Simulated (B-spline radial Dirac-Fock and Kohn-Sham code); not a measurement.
**Electron momentum distribution of Mt⁸⁵⁺: Compton profiles**

System: meitnerium as Mt⁸⁵⁺, [Ar] 3d6 (predicted ground configuration).

The run's input, task.json:

```json
{"items": [{
  "Z": 109,
  "q": 85,
  "cfg": [[1, 0, 2], [2, 0, 2], [2, 1, 6], [3, 0, 2], [3, 1, 6], [3, 2, 6]],
  "A": 277,
  "rrms": 6.0196,
  "do": ["scatter"],
  "s": [0.0, 0.05, 0.1, 0.15, 0.2, 0.25, 0.3, 0.35, 0.4, 0.45, 0.5, 0.6, 0.7, 0.8, 0.9, 1.0, 1.1, 1.2, 1.4, 1.6, 1.8, 2.0, 2.5, 3.0, 3.5, 4.0, 5.0, 6.0],
  "pz": [0, 0.1, 0.2, 0.3, 0.4, 0.5, 0.6, 0.8, 1.0, 1.2, 1.4, 1.6, 1.8, 2.0, 2.5, 3.0, 4.0, 5.0, 7.0, 10.0, 15.0, 20.0, 30.0, 40.0, 60.0, 100.0],
  "hv_scatter": [1000, 2000, 5000, 20000, 30000, 50000, 100000, 500000]
}]}
```

Launch: `python xray_run.py task.json out`

Method: the impulse approximation on Dirac-Fock densities. Computed with a B-spline atomic structure program. pz is in atomic units of momentum; subshell profiles are per electron, for a selection of subshells; open shells are spread over both j values by their weights.

```
 pz   J total   J 2p3/2   J 3p1/2   J 3d5/2
  0    0.4824    0.0124    0.0247    0.0192
1.2    0.4812    0.0124    0.0247    0.0192
1.4    0.4807    0.0124    0.0247    0.0192
1.6    0.4802    0.0124    0.0247    0.0192
1.8    0.4796    0.0124    0.0247    0.0192
  2    0.4790    0.0124    0.0247    0.0192
2.5    0.4771    0.0124    0.0247    0.0192
  3    0.4747    0.0124    0.0247    0.0192
  4    0.4687    0.0124    0.0246    0.0192
  5    0.4608    0.0124    0.0244    0.0192
  7    0.4398    0.0123    0.0238    0.0192
 10    0.3962    0.0122    0.0218    0.0188
 15    0.3062    0.0118    0.0158    0.0169
 20    0.2225    0.0109   0.00906    0.0132
 30    0.1182   0.00815   0.00199   0.00558
 40   0.06818   0.00524  0.000926   0.00186
 60   0.02658   0.00175  0.000773  0.000200
100  0.007324  0.000195  0.000211  5.19e-06
```

J(0) = 0.4824. The 3p3/2 subshell gives the largest part, 24 %.

Mean momentum ⟨p⟩ by subshell (a.u.): 1s1/2 163, 2s1/2 57.8, 2p1/2 73.7, 2p3/2 51.0, 3s1/2 28.4, 3p1/2 33.5, 3p3/2 27.0, 3d3/2 32.1, 3d5/2 30.5.
